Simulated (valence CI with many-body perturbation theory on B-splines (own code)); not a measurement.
Results of a calculation; reference values are marked as such.
## Sb¹⁹⁺: what the settings do

Level of theory: configuration interaction combined with many-body perturbation theory (CI+MBPT): four valence electrons over a frozen Dirac-Fock core [Ar] 3d10, radial functions for each j: 6 s, 6 p, 5 d, 3 f, 1 g, with the one-electron correlation potential Σ1 (screened to all orders), the two-electron term Σ2, the three-electron term Σ3, Breit, model QED; selected single and double excitations, second order for the rest, scaled by the run's own slope (own B-spline code, finite nucleus).

No measured spectrum was set against this ion. As an estimate, levels hold to about 250 cm⁻¹ or 0.2 % of their energy and the worst to 1 %, as in measured heavy ions of charge 2 to 7; those with d or f electrons hold less well.

The reference run has the lowest level (4s^2 4p1/2^2) J=0 and an ionisation energy of 552.974 eV. Its largest variational space holds 9998 state functions.

Levels are named by their leading jj configuration (3d3/2^4 stands for four electrons in 3d with j = 3/2), which in mixed levels can hold well under half, so a name can repeat and another be missing. Letters in brackets count levels of one name in rising energy.

Changed runs:
A. Breit term on → off; QED terms on → off
B. Davidson tolerance 2e-05 → 0.001
C. screening of Σ1 on → off
D. scale of Σ1 1 → 3 (bad on purpose)

Excitation energies of the reference run in cm⁻¹, and shifts in cm⁻¹:

```csv
Level,Reference,A,B,C,D
(4s^2 4p1/2 4p3/2) J=1,77532,+1136,0,+61,+1479
(4s^2 4p1/2 4p3/2) J=2,95039,+1233,0,+63,+1546
(4s^2 4p3/2^2) J=2,186338,+2338,0,+125,+3049
(4s^2 4p3/2^2) J=0,229658,+2256,0,+125,+3096
(4s 4p1/2^2 4p3/2) J=2,414735,+2107,0,+124,+2015
(4s 4p1/2^2 4p3/2) J=1,482029,+2010,0,+122,+2009
(4s 4p1/2 4p3/2^2) J=2 [a],504061,+2710,0,+158,+2862
(4s 4p1/2 4p3/2^2) J=3,530612,+3054,0,+170,+3170
(4s 4p1/2 4p3/2^2) J=0,568174,+2868,0,+172,+3247
(4s 4p1/2 4p3/2^2) J=1 [a],579416,+3059,0,+179,+3413
(4s 4p1/2 4p3/2^2) J=2 [b],585828,+3060,0,+175,+3264
(4s 4p1/2 4p3/2^2) J=1 [b],629390,+2739,0,+166,+3129
Ionisation energy (eV),552.974,+0.402,0,+0.080,+2.735
```

No effect on these energies: B.

Cost: 5 timed runs behind this took 24 to 25 s of wall time each (median 25 s), on one thread of Arm Neoverse V2. The hosts were shared with other jobs, which can slow a run.
